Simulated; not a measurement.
Spin states of [C4H5Si]+, started from a rough xTB geometry. Each multiplicity (1, 3) was relaxed separately from this start (or a copy with other small noise):

```xyz
10

C     -0.3232    -1.1574    -0.0233
C      0.9432    -0.9338    -0.2464
Si     1.2309     0.9157    -0.1196
C     -0.5959     1.2237     0.1891
C     -1.1882     0.0394     0.2046
H     -0.7456    -2.1703    -0.0695
H      1.6781    -1.7453    -0.3960
H      2.3822     1.7978    -0.2358
H     -1.0971     2.1497     0.3511
H     -2.2844    -0.1194     0.3458
```

Charge 1. Energies are electronic, without zero-point terms. Only these multiplicities were tried. The multiplicity alone is fixed; the spatial state is the one that the search reached.

Problem. Give the order of the spin states from PBE0/def2-TZVP (unrestricted).

Solution. Singlet < triplet. The singlet lies lowest; the triplet follows 19.1 kcal/mol above it.

```csv
state,ΔE (kcal/mol),<S²>,point group,bonding,Hessian
singlet,0.0,0.00,C2v,same bonds,minimum
triplet,19.1,2.01,C2v,same bonds,minimum
```

- singlet: Distances (Å): C1–C2 1.342, C1–C5 1.514, C1–H6 1.086, C2–Si3 1.812, C2–H7 1.080, Si3–C4 1.812, Si3–H8 1.475, C4–C5 1.342 (the first ones only); angles (°): C2–C1–C5 117.9, C2–C1–H6 123.4, C5–C1–H6 118.7, C1–C2–Si3 102.2, C1–C2–H7 125.4, Si3–C2–H7 132.4, C2–Si3–C4 99.7, C2–Si3–H8 130.1 (the first ones only).
- triplet: Bond lengths (Å): C1–C2 1.427, C1–C5 1.390, C1–H6 1.084, C2–Si3 1.805, C2–H7 1.083, Si3–C4 1.805, Si3–H8 1.468, C4–C5 1.427 (the first ones only); angles (°): C2–C1–C5 116.3, C2–C1–H6 121.8, C5–C1–H6 121.9, C1–C2–Si3 106.4, C1–C2–H7 122.0, Si3–C2–H7 131.5, C2–Si3–C4 94.6, C2–Si3–H8 132.7 (the first ones only).
